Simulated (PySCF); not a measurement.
methylsilane (CH6Si), singlet, geometry from GFN2-xTB.

PySCF was given this input:
```python
from pyscf import gto, scf, dft

mol = gto.M(
    atom='''
C    -0.01298196    0.00392095   -1.25022897
Si    0.00669850   -0.00202315    0.64510011
H    -0.01147190   -1.00712268   -1.64830101
H    -0.89650587    0.50641306   -1.63436438
H     0.85673226    0.51618733   -1.65253877
H     0.00413621    1.37681588    1.13946736
H    -1.17977102   -0.70041180    1.14524608
H     1.21099302   -0.68708334    1.12046299
''',
    basis='pc-1',
    verbose=4,
)

mf = dft.RKS(mol)
mf.xc = 'pbe0'
mf = mf.density_fit(auxbasis='def2-universal-jkfit')
mf.kernel()
```

Q: Estimate the Mulliken (on the basis functions themselves) charges in atom order that DF-PBE0/pc-1 run with PySCF returns for this input.

A: C1 -0.63, Si2 0.47, H3 0.14, H4 0.14, H5 0.14, H6 -0.09, H7 -0.09, H8 -0.09

Q: Predict the HOMO-LUMO gap from DF-PBE0/pc-1.

A: 10.14 eV

Q: Give the dipole moment at the level DF-PBE0/pc-1.

A: 0.55 D
